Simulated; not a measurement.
Reaction (ligand exchange at a Ge–C bond): `[GeH3][C]1=CC1` + `[GeH3][SeH]` → `[GeH3][Se][GeH3]` + `C1=CC1`

Isolated molecules relaxed with PBE0-D4/def2-TZVP; ΔE leaves out vibrations. CBS: MP2 limit from def2 TZ/QZ plus the TZ coupled-cluster correction, frozen cores. This one scheme is used for every species. For Ge, Se outer-core shells are correlated without core-valence functions, which leaves a few kJ/mol of doubt a bond. Scalar relativity is left out up to krypton.

`[GeH3][C]1=CC1`:

Z-matrix (Å, degrees):
```
Ge
C 1 1.913
H 1 1.535 2 109.7
H 1 1.536 2 109.0 3 120.6
H 1 1.536 2 109.0 3 -120.6
C 2 1.294 1 151.0 3 -0.0
C 2 1.517 1 145.9 3 180.0
H 6 1.077 2 148.5 1 0.0
H 7 1.090 2 119.2 1 -73.7
H 7 1.090 2 119.2 1 73.6
```

`[GeH3][SeH]`:

Cartesian coordinates in Å:
```
Ge 0.183 -0.571 -0.030
Se 0.350 1.751 0.339
H -0.184 -0.856 -1.493
H 1.577 -1.123 0.291
H -0.869 -1.187 0.904
H -1.057 1.985 -0.011
```

`[GeH3][Se][GeH3]`:

```xyz
9

Ge    1.539   -0.746   -0.333
Se    0.689    0.790    1.235
Ge   -1.507    0.782    0.389
H     0.801   -2.089   -0.207
H     3.026   -0.914    0.002
H     1.363   -0.195   -1.757
H    -2.098   -0.635    0.470
H    -1.509    1.257   -1.073
H    -2.304    1.751    1.272
```

`C1=CC1`:

```xyz
7

C    -0.696    0.522   -0.112
C    -0.478   -0.714    0.174
C     0.746    0.122   -0.039
H    -1.387    1.328   -0.291
H    -0.854   -1.695    0.409
H     1.322    0.011   -0.958
H     1.347    0.427    0.818
```

```
           species  CCSD(T)/def2-TZVPP energy (Eh)
  `[GeH3][C]1=CC1`                     -2193.21056
     `[GeH3][SeH]`                     -4478.14119
`[GeH3][Se][GeH3]`                     -6554.97037
          `C1=CC1`                      -116.39992
```

(1) Work out ΔE.

Largest T1 diagnostic among the species: 0.011.

Results:

(1) ΔE = (-6554.97037) + (-116.39992) − (-2193.21056) − (-4478.14119) = -0.01854 Eh = -0.50 eV. CCSD(T)/CBS gives -0.55 eV.

The D4 term adds −0.03 eV with B3LYP and −0.02 eV with PBE0; it sums over pairs of atoms, weighted by their polarisabilities, and B3LYP, whose exchange is more repulsive, gets the larger term.

B3LYP here is the variant with VWN-RPA as its local correlation; programs differ in this.

Wall times of runs on species here (6 to 10 atoms): PBE0-D4/def2-TZVPP single point (4 runs), 0.3 to 3.2 s each; PBE0-D4/def2-TZVP relaxation (4 runs), 1.4 to 53 s each; PBE0-D4/def2-TZVP vibrational analysis (3 runs), 9.5 s to 2.4 min each; CCSD(T)/def2-TZVPP single point (4 runs), 1.8 s to 3.1 min each. They ran on 4 threads of various AMD EPYC and Arm Neoverse processors. The hosts were shared, so the times are rough. The program was a development build.
